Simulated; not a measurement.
Consider the redistribution: `O[SiH2][GeH2][F]` + `C[SiH](S)[SeH]` → `O[SiH2][GeH2][SH]` + `C[SiH](F)[SeH]`.

Computed with an electronic-structure code on PBE0-D4/def2-TZVP structures; ΔE is electronic, products minus reactants. CCSD(T)/CBS is the MP2 limit (def2-TZVPP, def2-QZVPP) plus CCSD(T) − MP2 in def2-TZVPP, frozen cores. DFT in def2-TZVPP. B3LYP here is the variant with VWN-RPA as its local correlation; programs differ in this. For Ge, Se outer-core shells are correlated without core-valence functions, which leaves a few kJ/mol of doubt a bond. Scalar relativity is left out up to krypton. One conformer a species, not always the lowest.

| level | ΔE (eV) |
| --- | --- |
| B3LYP-D4 | -0.72 |
| ωB97M-V | -0.72 |
| r2SCAN | -0.71 |
| HF/def2-QZVPP | -0.83 |

What does CCSD(T)/CBS give? (Estimate.)

The calculation gave: -0.76 eV. The listed levels differ from it by 0.04, 0.04, 0.05, -0.07 eV.

Largest T1 diagnostic among the species: 0.012.

In def2-TZVPP, CCSD(T) changes the Hartree–Fock value by +0.06 eV (the triples alone add +0.02 eV) and MP2 changes it by +0.07 eV. From PBE to PBE0 (25 % exact exchange), in def2-TZVPP and without D4, ΔE moves by −0.05 eV.

CCSD(T)/CBS has its own doubt, a few kJ/mol and more with outer-core shells, so smaller differences from it don't rank the levels.

Wall-clock times of runs on species here (9 to 10 atoms): PBE0-D4/def2-TZVPP single point (4 runs), 2.6 to 4.2 s each; B97M-V/def2-TZVPP single point, 8 s; PBE0-D4/def2-TZVP relaxation (4 runs), 21 to 40 s each; CCSD(T)/def2-TZVPP single point (4 runs), 90 s to 3 min each. They ran on 4 threads of various Arm Neoverse and Intel Xeon processors. The hosts were shared with other jobs. The program was a development build.
